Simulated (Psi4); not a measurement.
C$_{3}$H$_{7}$ (SMILES [CH2]CC), doublet, geometry from GFN2-xTB.

Input for Psi4:
```
memory 2 GB

molecule mol {
0 2
  C     1.274992    0.320263    0.118606
  C     0.099091   -0.448930   -0.322039
  C    -1.217253    0.123934    0.189649
  H     2.261869   -0.004125   -0.148030
  H     1.164059    1.216803    0.694388
  H     0.073189   -0.493377   -1.422404
  H     0.195780   -1.495648    0.003741
  H    -1.229333    0.132314    1.277163
  H    -2.057554   -0.472014   -0.159490
  H    -1.348993    1.144447   -0.162661
}

set basis aug-cc-pvtz
set reference uhf
set freeze_core true

energy('mp2')
print_variables()
```

Question: What is the computed total energy (MP2/aug-cc-pVTZ (Psi4 1.11))?

Answer: -118.1877 Eh

Question: What is the computed nuclear repulsion energy (MP2/aug-cc-pVTZ)?

Answer: 76.4318 Eh

Question: Estimate the number of basis functions that MP2/aug-cc-pVTZ returns for this input.

Answer: 299

Question: What MP2 correlation energy does MP2/aug-cc-pVTZ give?

Answer: -0.5117 Eh

These values belong to the state on which the SCF converged, which isn't shown to be the lowest.
